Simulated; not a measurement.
`C=[CH][SnH2][CH3]` + HCl → `[CH3][SnH2][Cl]` + ethylene at 700 K and 1 bar (ligand exchange at the Sn–C bond).

Program: an electronic-structure code. Geometries: PBE0-D4/def2-TZVP. ΔE: electronic, gas phase. CBS: MP2 limit from def2 TZ/QZ plus the TZ coupled-cluster correction, frozen cores. This one scheme is used for every species. Elements past krypton have def2 core potentials. For Sn outer-core shells are correlated without core-valence functions, which leaves a few kJ/mol of doubt a bond. Each species was taken in one conformer, which may not be the lowest.

```csv
species,CCSD(T)/CBS energy (Eh),H − E (kJ/mol),S (J/(mol·K))
`C=[CH][SnH2][CH3]`,-332.95755,322.9,483.2
HCl,-460.38127,38.4,211.8
`[CH3][SnH2][Cl]`,-714.90153,195.9,422.7
`C=C`,-78.48111,168.9,268.4
```

H − E and S are ideal-gas, rigid-rotor, harmonic terms from PBE0-D4/def2-TZVP, for one conformer and one mirror image of each species. 1 Eh = 2625.50 kJ/mol, R = 8.31446 J/(mol·K).

By hand: ΔE, ΔH, ΔS and ΔG.

ΔE = (-714.90153) + (-78.48111) − (-332.95755) − (-460.38127) = -0.04382 Eh = -115.0 kJ/mol. Δ(H − E) = 195.9 + 168.9 − 322.9 − 38.4 = 3.5, so ΔH = -111.5 kJ/mol. ΔS = 422.7 + 268.4 − 483.2 − 211.8 = -3.9 J/(mol·K). ΔG = -111.5 − 700 × (-3.9)/1000 = -108.8 kJ/mol.

By hand: the equilibrium constant, and the temperature at which ΔG would vanish if ΔH and ΔS stayed fixed.

log₁₀ K = −ΔG/(RT ln 10) = 8.1. ΔG = 0 at ΔH/ΔS = 28590 K, far beyond where these terms or the molecules hold.

The number of gas molecules stays the same, so ΔS is small and ΔH decides. A doubt of 5 kJ/mol in ΔE shifts log₁₀ K by 0.4 here. Other conformers and mirror images would add mixing entropy, several J/(mol·K) or more a flexible species. These are equilibria of isolated gas molecules and say nothing of rates. Largest T1 diagnostic: 0.012 (customary marks: 0.02 for closed shells, 0.045 for open ones).

Wall times of runs on species here (2 to 12 atoms): PBE0-D4/def2-TZVP relaxation (4 runs), 0.65 to 16 s each; PBE0-D4/def2-TZVP vibrational analysis (4 runs), 1.5 s to 1.9 min each. They ran on 2 to 4 threads of AMD EPYC 7R13 or Intel Xeon Platinum 8581C (where recorded). Some hosts were shared with other jobs. The program was a development build.
